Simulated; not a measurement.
Molecular dynamics of C3H5NSi

The input (input.yaml):

```yaml
crystal:
  periodic: [false, false, false]
  atoms:
    - { symbol: Si, position_ang: [-0.759319, -1.493739, -0.441913] }
    - { symbol: C, position_ang: [0.222586, -0.006549, -0.011696] }
    - { symbol: C, position_ang: [1.435256, 0.560162, -0.116182] }
    - { symbol: "N", position_ang: [2.050269, 1.55573, 0.122227] }
    - { symbol: C, position_ang: [0.172732, 1.366226, 0.554467] }
    - { symbol: H, position_ang: [-1.418661, -2.074517, 0.753258] }
    - { symbol: H, position_ang: [0.17209, -2.483997, -1.026181] }
    - { symbol: H, position_ang: [-1.83354, -1.193397, -1.421408] }
    - { symbol: H, position_ang: [0.248416, 1.524312, 1.625083] }
    - { symbol: H, position_ang: [-0.206628, 2.19467, -0.034756] }
basis:
  gaussian: { orbitals: def2-SVP }
hamiltonian:
  xc: hf
md:
  timestep: 3.0
  n_steps: 100
  ensemble: nvt_langevin
  temperature: 500.0
  initial_velocities: maxwell_boltzmann
  seed: 610683
  friction: 0.02
scf:
  lower_state_search: "off"
```

Launched with:

```bash
$ dft run input.yaml --threads 1 --pin off --max-ram 2048MiB --backend cpu --events-out ev --progress --plain --runs-dir out
```

It starts from a relaxed structure.

Output, in part (one step line in 4, the closing report, with atoms numbered from 0):

```
md step     0: t =     0.00 fs  T =   450.0 K  F+E_penalty+E_count = -12503.63496010 eV  E_kin = 0.581670 eV  (29 SCF iters)
md step     4: t =    12.00 fs  T =  3024.6 K  F+E_penalty+E_count = -12500.20311755 eV  E_kin = 3.909549 eV  (35 SCF iters)
md step     8: t =    24.00 fs  T =  9387.5 K  F+E_penalty+E_count = -12494.22027627 eV  E_kin = 12.134223 eV  (39 SCF iters)
md step    12: t =    36.00 fs  T =  7681.6 K  F+E_penalty+E_count = -12490.96038645 eV  E_kin = 9.929269 eV  (37 SCF iters)
md step    16: t =    48.00 fs  T = 10834.5 K  F+E_penalty+E_count = -12489.08093760 eV  E_kin = 14.004615 eV  (34 SCF iters)
md step    20: t =    60.00 fs  T =  7565.6 K  F+E_penalty+E_count = -12489.63838028 eV  E_kin = 9.779354 eV  (35 SCF iters)
md step    24: t =    72.00 fs  T =  5167.7 K  F+E_penalty+E_count = -12489.69693863 eV  E_kin = 6.679764 eV  (34 SCF iters)
md step    28: t =    84.00 fs  T =  3401.4 K  F+E_penalty+E_count = -12489.97011455 eV  E_kin = 4.396610 eV  (34 SCF iters)
md step    32: t =    96.00 fs  T =  3155.2 K  F+E_penalty+E_count = -12491.14477669 eV  E_kin = 4.078452 eV  (34 SCF iters)
md step    36: t =   108.00 fs  T =  2147.7 K  F+E_penalty+E_count = -12491.82325342 eV  E_kin = 2.776130 eV  (34 SCF iters)
md step    40: t =   120.00 fs  T =  1012.3 K  F+E_penalty+E_count = -12491.63549651 eV  E_kin = 1.308556 eV  (35 SCF iters)
md step    44: t =   132.00 fs  T =  1052.9 K  F+E_penalty+E_count = -12491.84516099 eV  E_kin = 1.360977 eV  (34 SCF iters)
md step    48: t =   144.00 fs  T =   991.3 K  F+E_penalty+E_count = -12491.78194437 eV  E_kin = 1.281370 eV  (35 SCF iters)
md step    52: t =   156.00 fs  T =   568.0 K  F+E_penalty+E_count = -12491.60332404 eV  E_kin = 0.734230 eV  (34 SCF iters)
md step    56: t =   168.00 fs  T =   564.1 K  F+E_penalty+E_count = -12491.39087177 eV  E_kin = 0.729206 eV  (34 SCF iters)
md step    60: t =   180.00 fs  T =   476.4 K  F+E_penalty+E_count = -12491.74285777 eV  E_kin = 0.615799 eV  (35 SCF iters)
md step    64: t =   192.00 fs  T =   409.7 K  F+E_penalty+E_count = -12491.85483479 eV  E_kin = 0.529559 eV  (33 SCF iters)
md step    68: t =   204.00 fs  T =   579.7 K  F+E_penalty+E_count = -12492.09195039 eV  E_kin = 0.749342 eV  (32 SCF iters)
md step    72: t =   216.00 fs  T =   538.6 K  F+E_penalty+E_count = -12492.09573635 eV  E_kin = 0.696151 eV  (34 SCF iters)
md step    76: t =   228.00 fs  T =   607.3 K  F+E_penalty+E_count = -12492.03999698 eV  E_kin = 0.785030 eV  (34 SCF iters)
md step    80: t =   240.00 fs  T =   552.3 K  F+E_penalty+E_count = -12491.99378134 eV  E_kin = 0.713900 eV  (32 SCF iters)
md step    84: t =   252.00 fs  T =   428.4 K  F+E_penalty+E_count = -12491.94054582 eV  E_kin = 0.553786 eV  (32 SCF iters)
md step    88: t =   264.00 fs  T =   371.9 K  F+E_penalty+E_count = -12491.71044239 eV  E_kin = 0.480764 eV  (32 SCF iters)
md step    92: t =   276.00 fs  T =   342.4 K  F+E_penalty+E_count = -12491.75384914 eV  E_kin = 0.442530 eV  (33 SCF iters)
md step    96: t =   288.00 fs  T =   392.4 K  F+E_penalty+E_count = -12491.73213493 eV  E_kin = 0.507271 eV  (31 SCF iters)
md step   100: t =   300.00 fs  T =   484.2 K  F+E_penalty+E_count = -12492.03711943 eV  E_kin = 0.625925 eV  (32 SCF iters)
Total energy: -12492.03711943 eV, -459.0738967322 hartree
Atom 0 at    -1.031357    -1.534329    -0.644823 Å, force    -0.612670    -0.978743    -0.191879 eV/Å
Atom 1 at     0.361980    -0.657407     0.368314 Å, force     0.135186     0.452701     0.735554 eV/Å
Atom 2 at     1.636092     0.017451     0.202541 Å, force    -0.364501    -0.575314    -0.832885 eV/Å
Atom 3 at     2.656799     0.504587     0.111192 Å, force    -0.183656     0.052211     0.000675 eV/Å
Atom 4 at     0.009237    -0.710703     1.608861 Å, force    -0.330629    -0.126947     0.522083 eV/Å
Atom 5 at    -2.170339    -2.044556     0.278485 Å, force     1.271776     0.546874    -0.433150 eV/Å
Atom 6 at    -0.421252    -2.697550    -1.356257 Å, force    -0.085902     0.301815     0.238208 eV/Å
Atom 7 at    -1.674396    -0.653087    -1.624956 Å, force     0.170396     0.327403    -0.038605 eV/Å
Atom 8 at     9.418759    12.810882    29.773985 Å, force    -0.001168     0.000697    -0.003203 eV/Å
Atom 9 at    -5.847339    21.920318   -12.093169 Å, force     0.001168    -0.000697     0.003203 eV/Å
Dipole moment:    -0.650210    -0.361062    -0.286392 e Å
```

The run went to its last step. The temperature shot up to 16000 K, far beyond the bath's, so the integration failed: the time step of 3 fs is too long for the fastest motions that this run met, and the later frames carry no physical meaning.

Parted: C3–C5 1.64 → 2.27 Å, C5–H9 1.08 → 32.63 Å, C5–H10 1.09 → 27.10 Å. It ends as C3H3NSi + H + H. Pairs count as bonded within 1.25 times the sum of covalent radii (0.12 Å more for H–H).

Last frame:

```xyz
10
Properties=species:S:1:pos:R:3
Si -1.031 -1.534 -0.645
C 0.362 -0.657 0.368
C 1.636 0.018 0.203
N 2.657 0.505 0.111
C 0.009 -0.711 1.609
H -2.170 -2.045 0.279
H -0.421 -2.698 -1.356
H -1.674 -0.653 -1.625
H 9.419 12.811 29.774
H -5.847 21.920 -12.093
```

Run time: 2.4 min on 1 CPU thread of a shared host.
